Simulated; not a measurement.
Input (BHLYP/def2-TZVPD):

Input:
```yaml
crystal:
  periodic: [false, false, false]
  atoms:
    - {symbol: C, position_ang: [-1.53979150, 0.26545639, 0.27089219]}
    - {symbol: C, position_ang: [-0.62338202, -0.98154047, 0.20237947]}
    - {symbol: C, position_ang: [0.59707019, -0.03733106, 0.27862315]}
    - {symbol: C, position_ang: [-0.32373306, 1.12397970, -0.15764146]}
    - {symbol: N, position_ang: [1.71320044, -0.34677875, -0.60216196]}
    - {symbol: H, position_ang: [-1.85565850, 0.48487070, 1.29119961]}
    - {symbol: H, position_ang: [-2.41652261, 0.27983329, -0.37473893]}
    - {symbol: H, position_ang: [-0.66443027, -1.45559828, -0.77908749]}
    - {symbol: H, position_ang: [-0.72968169, -1.74198353, 0.97616781]}
    - {symbol: H, position_ang: [0.89113256, 0.10039388, 1.32883462]}
    - {symbol: H, position_ang: [-0.18380706, 2.09367149, 0.32031273]}
    - {symbol: H, position_ang: [-0.28014244, 1.24464730, -1.24079997]}
    - {symbol: H, position_ang: [2.17970751, -1.19598411, -0.30018422]}
    - {symbol: H, position_ang: [2.40601783, 0.39421310, -0.57209056]}
basis:
  gaussian:
    orbitals: def2-TZVPD
hamiltonian:
  xc: {name: BHLYP}
total_charge: 1
magnetization: {spin_polarized: true, initial_magnetization: 1}
```

End of the output:

```
WARN dft: RAYON_NUM_THREADS=12 ignored (pool sized by the plan → 12); use --threads N
Functional definition: BHLYP
integrals: 0.19 GiB planned
1568 factors; their error is unknown
0.43 GiB of the device are held for the grids
1.58 GiB of device memory are held for the factors and their scratch space
mean field: 2.11 GiB planned
mean field evaluation 1: about -5761.4131 eV, gradient 5.1e1 eV
mean field evaluation 2: about -5761.2547 eV, gradient 5.1e1 eV
mean field evaluation 4: about -5773.3283 eV, gradient 3.4e0 eV
mean field evaluation 8: about -5773.4331 eV, gradient 3.6e-1 eV
mean field evaluation 16: about -5773.4241 eV, gradient 1.0e-3 eV
mean field -5773.42414019 eV, -212.1694237845 hartree, gradient 5.3e-5 eV, S^2 0.757620; 0 other end points of the search recorded, 0 dependent functions left out
reference -5773.42430958 eV, -212.1694300095 hartree; 20, 19 occupied and 246, 247 virtual orbitals, 1568 factors
Total energy: -5773.42430958 eV, -212.1694300095 hartree
```
